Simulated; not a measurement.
Values are calculated unless marked as measured or tabulated.
Cm3+, configuration [Rn] 5f7. Code: a radial shooting solver on a logarithmic mesh with Libxc functionals. Model: scalar-relativistic Kohn-Sham, r2SCAN, spin-polarised, spherical densities, finite nucleus; open shells are filled with parallel spins first (spin-orbit coupling, left out, can overturn this in heavy ions); meta-GGA in the generalised Kohn-Sham scheme; Fermi nuclear charge, rms radius 5.8153 fm.

Unscreened Slater integrals over Kohn-Sham orbitals (hartree). They are taken over the spin-up orbitals.

integral,value
"F0(5f,5f)",0.77064
"F2(5f,5f)",0.38347
"F4(5f,5f)",0.25019
"F6(5f,5f)",0.18357
"F0(5f,6p)",0.61944
"F2(5f,6p)",0.27714
"G2(5f,6p)",0.18224
"G4(5f,6p)",0.13516
"F0(5f,6s)",0.70741
"G3(5f,6s)",0.22324
"F0(5f,5d)",0.89802
"F2(5f,5d)",0.42784
"F4(5f,5d)",0.27609
"G1(5f,5d)",0.50964
"G3(5f,5d)",0.31509
"G5(5f,5d)",0.22495
"F0(6p,6p)",0.55093
"F2(6p,6p)",0.30233
"F0(6p,6s)",0.59954
"G1(6p,6s)",0.37369
"F0(6p,5d)",0.67095
"F2(6p,5d)",0.22460
"G1(6p,5d)",0.064984
"G3(6p,5d)",0.062554
"F0(6s,6s)",0.67125
"F0(6s,5d)",0.78979
"G2(6s,5d)",0.13519
"F0(5d,5d)",1.1136
"F2(5d,5d)",0.59044
"F4(5d,5d)",0.40280

Derived for the open shells (J is the average intra-shell exchange parameter used in DFT+U). 5f: F4/F2 = 0.652, F6/F2 = 0.479, J = (286 F2 + 195 F4 + 250 F6)/6435 = 0.03176 hartree.

Run time: the calculation behind this took 0.32 s of wall time on one thread (processor not recorded).
